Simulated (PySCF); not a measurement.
Match the calculated data to a structure.

All candidates are C6H8O.

- 1H NMR: chemical shifts (computed TMS as zero) by class: 5.80 (1 H), 4.52 (2 H), 3.71 (1 H), 3.55 (1 H), 1.45 (3 H) ppm [GIAO PBE0/pcSseg-1]
- Dipole: 2.14 D [PBE0/def2-SVPD]
- Triplet: lowest triplet excitation (Tamm–Dancoff): 3.60 eV [TDA PBE0/def2-SVPD]
- Rotational structure: rotational constants A, B, C: 6.247, 1.514, 1.249 GHz [GFN2-xTB]
- 13C NMR: chemical shifts (computed TMS as zero) by class: 158.9 (1 C), 126.5 (1 C), 97.0 (1 C), 73.5 (1 C), 58.3 (1 C), 17.5 (1 C) ppm [GIAO PBE0/pcSseg-1]
- UV, first state: lowest singlet excitation: 4.92 eV (252 nm, f = 0.045) [TDDFT PBE0/def2-SVPD]
- UV, strongest line: among the 6 lowest singlet transitions: S6 at 6.58 eV (188 nm, f = 0.106) [TDDFT PBE0/def2-SVPD]
- Polarisability: 76.4 au [PBE0/def2-SVPD]
- NMR, other nuclei: isotropic shieldings of nuclei other than C and H, by class: 195 (1 O) ppm [GIAO PBE0/pcSseg-1]

The electronic properties come from PySCF, for the isolated species, density fitting. Levels stand in brackets. Isolated species at its GFN2-xTB geometry (one conformer only). NMR values are class means; diastereotopic atoms form classes of their own.

Question: Which candidate is it?
A. `C=C1COCC1=C`
B. `C=C1C=C1OCC`
C. `CC#CCC(C)=O`
D. `C#CC(=C)OCC`
E. `C#CCCC(C)=O`

Answer: B. It is `C=C1C=C1OCC`. Numbering: `[CH2:1]=[C:2]1[CH:3]=[C:4]1[O:5][CH2:6][CH3:7]`. Its formula, C6H8O, gives 3 degrees of unsaturation: 1 ring and 2 π bonds in the structure found. 6 carbons fall into 6 classes; from least to most shielded: vinylic carbon bearing oxygen [C4] (158.9 ppm), fully substituted alkene carbon [C2] (126.5 ppm), alkene CH carbon [C3] (97.0 ppm), chain sp3 carbon bound to oxygen [C6] (73.5 ppm), terminal =CH2 carbon [C1] (58.3 ppm), methyl carbon [C7] (17.5 ppm). Hydrogen classes from least to most shielded: 1 H on an alkene CH carbon, C3 (5.80 ppm), 2 H on an sp3 carbon bound to oxygen, C6 (4.52 ppm), 1 H on a terminal =CH2 carbon, C1 (3.71 ppm), 1 H on a terminal =CH2 carbon, C1 (3.55 ppm), 3 H on a methyl carbon, C7 (1.45 ppm, a mean of values up to 0.6 ppm apart in this geometry). The other shieldings belong to: 195 ppm, ether oxygen [O5]. The optimised geometry has point group C1 and is an asymmetric top.

The others, at the same levels:
- `C#CC(=C)OCC` fails: its computed 13C shifts are 152.4 (1 C), 98.1 (1 C), 85.0 (1 C), 83.3 (1 C), 65.4 (1 C), 17.2 (1 C) ppm, 1H shifts are 4.89 (1 H), 4.42 (1 H), 3.68 (2 H), 2.38 (1 H), 1.43 (3 H) ppm and rotational constant A is 5.888 GHz (against 6.247 GHz).
- `C#CCCC(C)=O` fails: its computed 13C shifts are 210.6 (1 C), 88.6 (1 C), 75.4 (1 C), 46.7 (1 C), 31.9 (1 C), 15.2 (1 C) ppm, 1H shifts are 2.62 (2 H), 2.43 (2 H), 2.18 (3 H), 1.37 (1 H) ppm and rotational constant A is 8.061 GHz (against 6.247 GHz).
- `CC#CCC(C)=O` fails: its computed 13C shifts are 210.8 (1 C), 88.4 (1 C), 81.5 (1 C), 34.5 (1 C), 34.5 (1 C), 4.7 (1 C) ppm, 1H shifts are 3.13 (2 H), 2.51 (3 H), 2.05 (3 H) ppm and rotational constant A is 7.571 GHz (against 6.247 GHz).
- `C=C1COCC1=C` fails: it has 3 carbon classes against 6; its computed 13C shifts are 154.2 (2 C), 108.4 (2 C), 78.2 (2 C) ppm, 1H shifts are 5.90 (2 H), 5.31 (2 H), 4.77 (4 H) ppm and rotational constant A is 3.745 GHz (against 6.247 GHz).

Each candidate is one conformer, not necessarily the lowest. The conformers computed, where there is a choice (atom-mapped SMILES and torsion angles):
- `[CH2:1]=[C:2]1[CH:3]=[C:4]1[O:5][CH2:6][CH3:7]`: C3–C4–O5–C6 177°, C4–O5–C6–C7 159°
- `[CH:1]#[C:2][C:3](=[CH2:4])[O:5][CH2:6][CH3:7]`: C2–C3–O5–C6 180°, C3–O5–C6–C7 180°
- `[CH:1]#[C:2][CH2:3][CH2:4][C:5]([CH3:6])=[O:7]`: C2–C3–C4–C5 180°, C3–C4–C5–C6 180°
- `[CH3:1][C:2]#[C:3][CH2:4][C:5]([CH3:6])=[O:7]`: C3–C4–C5–C6 3°

Cost: 10 timed runs behind this (inputs of 15 atoms) took 15 to 73 s of wall time each (median 29 s), on one thread of Arm Neoverse N1 or Arm Neoverse V2 (where recorded). For example: PBE0/pcSseg-1 NMR shielding (5 runs), 15 to 33 s each; TDDFT PBE0/def2-SVPD, 30 s. This isn't a like-for-like benchmark. Some hosts were shared with other jobs, which can slow a run.
